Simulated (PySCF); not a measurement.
Some computed properties have been withheld. Give your best values.

Species: [Ir(CO)6]3+, C6IrO6 (charge +3 and singlet state).
SMILES: `[O+]#[C-]->[Ir+3](<-[C-]#[O+])(<-[C-]#[O+])(<-[C-]#[O+])(<-[C-]#[O+])<-[C-]#[O+]`

```json
{"property": "point group", "level": "PBE0-D3(BJ)/def2-SVP", "value": "?"}
{"property": "rotational constants A, B, C", "level": "PBE0-D3(BJ)/def2-SVP", "value": "?"}
{"property": "HOMO energy", "level": "B3LYP/pcSseg-1 (def2-TZVP on Ir)", "value": "?"}
{"property": "LUMO energy", "level": "B3LYP/pcSseg-1 (def2-TZVP on Ir)", "value": "-17.20 eV"}
{"property": "13C chemical shifts (computed TMS as zero) by class", "level": "GIAO B3LYP/pcSseg-1 (def2-TZVP on Ir)", "value": "167.0 (6 C) ppm"}
```

Gas-phase values; electronic properties from PySCF, density fitting. Isolated species at its PBE0-D3(BJ)/def2-SVP geometry, gas phase. No counter-ion or solvent screens the charge of this multiply charged ion. Atoms past krypton carry effective core potentials; spin–orbit coupling is left out. Atoms bound to Ir lack the heavy atom's spin–orbit term in their shielding, so their NMR values are less reliable.

The rotational constants A, B, C?

0.599, 0.598, 0.598 GHz.

What is the HOMO energy?

-25.55 eV.

The point group?

Oh.

The rotational constants are those of a spherical top; the small spread among constants that symmetry makes equal is optimisation noise. With B = h/(8π²I), that is 505.379 GHz u Å² over I, the principal moments of inertia are 844.3, 844.8 and 845.0 u Å² (most abundant isotopes).

Wall times with 13 atoms in the input: B3LYP/pcSseg-1 Ir:def2-TZVP NMR shielding, 1.9 min; PBE0-D3(BJ)/def2-SVP geometry optimisation, 9.1 min. They ran on one thread of AMD EPYC. The times give a sense of scale, and aren't a controlled comparison. The hosts were shared with other jobs, which can slow a run.
